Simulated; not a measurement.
**Nudged elastic band run: CH2OSe**

The input (input.yaml):

```yaml
crystal:
  periodic: [false, false, false]
  atoms:
    - { symbol: O, position_ang: [-0.447988, -1.650325, 0.606967] }
    - { symbol: C, position_ang: [-0.348769, -0.545286, 0.142235] }
    - { symbol: Se, position_ang: [1.333495, 0.455775, 0.092555] }
    - { symbol: H, position_ang: [-1.199688, 0.034504, -0.312127] }
    - { symbol: H, position_ang: [0.71285, 1.631733, -0.57113] }
magnetization:
  spin_polarized: true
basis:
  gaussian: { orbitals: def2-SVP }
hamiltonian:
  xc: pbe
neb:
  order_check: false
  images: 5
  f_tol: 0.5
  max_iterations: 60
  final_atoms:
    - { symbol: O, position_ang: [-0.64106719, -1.13119183, 0.3327364] }
    - { symbol: C, position_ang: [-0.4285531, 0.0879856, -0.15589026] }
    - { symbol: Se, position_ang: [1.43761114, 0.47424846, 0.10870465] }
    - { symbol: H, position_ang: [-1.59339407, -1.31305006, 0.19092595] }
    - { symbol: H, position_ang: [1.27530321, 1.80840882, -0.51797673] }
  initial_path:
    images:
      - { positions_ang: [[-0.447988, -1.650325, 0.606967], [-0.348769, -0.545286, 0.142235], [1.333495, 0.455775, 0.092555], [-1.199688, 0.034504, -0.312127], [0.71285, 1.631733, -0.57113]] }
      - { positions_ang: [[-0.521685, -1.39478461, 0.66782664], [-0.32399551, -0.48888208, 0.00132473], [1.3777284, 0.42975222, -0.05339656], [-1.27030194, -0.2903977, -0.28784378], [0.78815405, 1.67071317, -0.36941103]] }
      - { positions_ang: [[-0.595382, -1.13924422, 0.72868628], [-0.29922201, -0.43247816, -0.13958555], [1.42196179, 0.40372943, -0.19934811], [-1.34091588, -0.6152994, -0.26356056], [0.8634581, 1.70969335, -0.16769207]] }
      - { positions_ang: [[-0.669079, -0.88370383, 0.78954593], [-0.27444852, -0.37607425, -0.28049582], [1.46619519, 0.37770665, -0.34529967], [-1.41152982, -0.9402011, -0.23927734], [0.93876214, 1.74867352, 0.0340269]] }
      - { positions_ang: [[-0.65974173, -0.96619983, 0.63727608], [-0.32581671, -0.22138763, -0.23896063], [1.45666717, 0.40988725, -0.1939649], [-1.47215123, -1.06448409, -0.09587624], [1.0509425, 1.76858529, -0.14997431]] }
      - { positions_ang: [[-0.65040446, -1.04869583, 0.48500624], [-0.37718491, -0.06670101, -0.19742545], [1.44713916, 0.44206786, -0.04263012], [-1.53277265, -1.18876707, 0.04752485], [1.16312285, 1.78849706, -0.33397552]] }
      - { positions_ang: [[-0.64106719, -1.13119183, 0.3327364], [-0.4285531, 0.0879856, -0.15589026], [1.43761114, 0.47424846, 0.10870465], [-1.59339407, -1.31305006, 0.19092595], [1.27530321, 1.80840882, -0.51797673]] }
```

Launched with:

```bash
$ dft run input.yaml --threads 2 --pin off --max-ram 3072MiB --backend cpu --events-out ev --progress --plain --runs-dir out
```

Output, in part (warnings, iteration lines, the closing report on the highest movable image, with atoms numbered from 0):

```
NEB end point (image 0): max|allowed force component| = 1.989e-3 eV/Å (the criterion of neb.relax_end_points is 1.000e-1)
NEB end point (image 6): max|allowed force component| = 6.461e-3 eV/Å (the criterion of neb.relax_end_points is 1.000e-1)
NEB iter   1: max|band force component| = 9.225e0 eV/Å  barrier→ = 4.0024 eV  barrier← = 1.9141 eV  Δτ_max = 0.2000 Å  (250 SCF iters)
NEB iter   2: max|band force component| = 3.423e0 eV/Å  barrier→ = 3.6746 eV  barrier← = 1.5863 eV  Δτ_max = 0.1962 Å  (188 SCF iters)
NEB iter   3: max|band force component| = 4.531e0 eV/Å  barrier→ = 3.4536 eV  barrier← = 1.3654 eV  Δτ_max = 0.0997 Å  (189 SCF iters)
NEB iter   4: max|band force component| = 4.116e0 eV/Å  barrier→ = 3.3290 eV  barrier← = 1.2407 eV  Δτ_max = 0.1021 Å  (168 SCF iters)
NEB iter   5: max|band force component| = 2.773e0 eV/Å  barrier→ = 3.0528 eV  barrier← = 0.9646 eV  Δτ_max = 0.1024 Å  (169 SCF iters)
NEB iter   6: max|band force component| = 1.783e0 eV/Å  barrier→ = 2.7764 eV  barrier← = 0.6881 eV  Δτ_max = 0.1018 Å  (170 SCF iters)
NEB iter   7: max|band force component| = 1.676e0 eV/Å  barrier→ = 2.6534 eV  barrier← = 0.5651 eV  Δτ_max = 0.0501 Å  (176 SCF iters)
NEB iter   8: max|band force component| = 1.393e0 eV/Å  barrier→ = 2.6687 eV  barrier← = 0.5805 eV  Δτ_max = 0.0505 Å  (158 SCF iters)
NEB iter   9: max|band force component| = 7.468e-1 eV/Å  barrier→ = 2.6802 eV  barrier← = 0.5920 eV  Δτ_max = 0.0252 Å  (159 SCF iters)
NEB iter  10: max|band force component| = 9.144e-1 eV/Å  barrier→ = 2.6907 eV  barrier← = 0.6024 eV  Δτ_max = 0.0125 Å  (161 SCF iters)
NEB iter  11: max|band force component| = 3.929e-1 eV/Å  barrier→ = 2.6961 eV  barrier← = 0.6078 eV  CI = image 5  Δτ_max = 0.0000 Å  (353 SCF iters)
Total energy: -68439.60507825 eV, -2515.1090965950 hartree
Atom 0 at    -0.696325    -0.854037     0.478398 Å, force     0.116689    -0.347623     0.024425 eV/Å
Atom 1 at    -0.233124    -0.247992    -0.584205 Å, force    -0.257453     0.387761     0.113056 eV/Å
Atom 2 at     1.602520     0.426417    -0.073805 Å, force     0.000154    -0.047094     0.260292 eV/Å
Atom 3 at    -1.602487    -1.172050     0.254949 Å, force    -0.010457    -0.062557    -0.078119 eV/Å
Atom 4 at     0.979316     1.774063    -0.116837 Å, force     0.151067     0.069513    -0.319653 eV/Å
Dipole moment:    -0.441857    -0.163445     0.211452 e Å
```

The run converged. The threshold of 0.5 eV/Å is loose, so the images may lie well off the minimum-energy path. The profile has 3 maxima (images 1, 3, 5) with wells between them (images 2, 4): this band takes more than one step, which may be the mechanism or a detour left from its start path. Neighbouring images differ by up to 2.1 eV, so the band resolves the path poorly. The order of the stationary point at the top wasn't checked. The orbitals were unrestricted but ended closed-shell.

Final band (atoms are numbered from 1 in the order of the input):

| image | path coordinate (Å) | energy (kJ/mol) | C2–H4 (Å) | O1–H4 (Å) |
| --- | --- | --- | --- | --- |
| 0 | 0.00 | 0.0 | 1.13 | 2.06 |
| 1 | 0.94 | 30.2 | 1.12 | 2.04 |
| 2 | 1.90 | 24.1 | 1.13 | 2.07 |
| 3 | 2.85 | 226.2 | 1.17 | 1.58 |
| 4 | 3.80 | 211.0 | 1.86 | 0.98 |
| 5 | 4.67 | 260.1 | 1.85 | 0.99 |
| 6 | 5.55 | 201.5 | 1.85 | 0.98 |

Run time: 81 s on 2 threads of Intel(R) Xeon(R) Platinum 8259CL CPU @ 2.50GHz (Skylake/Cascade Lake), on a shared host, peak memory 0.16 GiB.
